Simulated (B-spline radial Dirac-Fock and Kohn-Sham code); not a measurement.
## Magnetic form factor of the 3d shell of Po⁶⁴⁺

System: the Po⁶⁴⁺ ion, 1s2 2s2 2p6 3s2 3p6 3d2.

Calculated with a radial finite-basis atomic code, using relativistic Hartree-Fock (Dirac-Fock) wave functions, averaged over the configuration. ⟨j_K⟩ is the integral of the 3d radial density with the spherical Bessel function j_K(4πsr), s = sin θ/λ.

```tsv
s (Å⁻¹)	⟨j0⟩	⟨j2⟩	⟨j4⟩
0	1.0000	0.0000	0.0000
0.04	0.9997	0.0001	0.0000
0.05	0.9996	0.0002	0.0000
0.06	0.9994	0.0002	0.0000
0.08	0.9989	0.0004	0.0000
0.1	0.9983	0.0007	0.0000
0.12	0.9975	0.0010	0.0000
0.14	0.9966	0.0013	0.0000
0.17	0.9950	0.0020	0.0000
0.2	0.9931	0.0027	0.0000
0.25	0.9893	0.0043	0.0000
0.3	0.9846	0.0061	0.0000
0.36	0.9779	0.0088	0.0000
0.44	0.9672	0.0130	0.0001
0.53	0.9528	0.0187	0.0001
0.64	0.9319	0.0268	0.0003
0.78	0.9005	0.0389	0.0006
0.94	0.8588	0.0547	0.0013
1.14	0.7993	0.0765	0.0027
1.38	0.7200	0.1043	0.0055
```

Radial moments of the shell: ⟨r²⟩ = 0.02337, ⟨r⁴⟩ = 0.0009086, ⟨r⁶⟩ = 5.300e-05 in powers of bohr.
